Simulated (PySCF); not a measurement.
Compound: B(CO)Me3, C₄H₉BO.
Structure used (PBE0-D3(BJ)/def2-SVP), in Å, numbered top down from 1:
```
atom  x, y, z in Å
B1    -0.0030   -0.0060    0.1515
C2    -0.0101    0.0079    1.7129
O3    -0.0114    0.0200    2.8446
C4     1.5779    0.0032   -0.2711
H5     1.5970    0.0055   -1.3739
H6     2.1346   -0.8878    0.0608
H7     2.1259    0.8978    0.0647
C8    -0.7988    1.3544   -0.2915
H9    -0.8270    1.3458   -1.3943
H10   -0.2930    2.2842    0.0138
H11   -1.8422    1.3985    0.0586
C12   -0.7819   -1.3803   -0.2742
H13   -1.8312   -1.4209    0.0588
H14   -0.2784   -2.3013    0.0602
H15   -0.7912   -1.3974   -1.3770
```

Computed at PBE0/pcSseg-1 (PySCF, non-relativistic), with Q(11B) = 0.04059 b, Q(17O) = −0.0256 b: B1, 11B (I = 3/2): χzz = 1.946 MHz, η = 0.005; O3, 17O (I = 5/2): χzz = 2.020 MHz, η = 0.009.

Question: Find the zero-field quadrupole resonance frequencies of 11B at B1.

Answer: From ν = (|χ|/2)√(1 + η²/3): ν = 0.973 MHz (boron bonded to 4 C).

Question: Find the zero-field quadrupole resonance frequencies of 17O at O3.

Answer: From the eigenvalues of H = χ/[4I(2I − 1)] × [3Iz² − I(I + 1) + η(Ix² − Iy²)], steps between neighbouring levels, labelled as for η = 0: ±1/2↔±3/2 0.303 MHz, ±3/2↔±5/2 0.606 MHz (oxygen bonded to C).

In a crystal, neighbours and librations shift these lines. Isolated species at its PBE0-D3(BJ)/def2-SVP geometry, gas phase. The basis is small and wasn't made for field gradients, so the couplings can be 20 % off.

The run behind these numbers computed NMR shieldings as well. The run took 18 s wall (with the writing of density and orbital grids) on an Arm Neoverse V1 with one thread, shared host, and the process peaked at 0.72 GiB of memory.
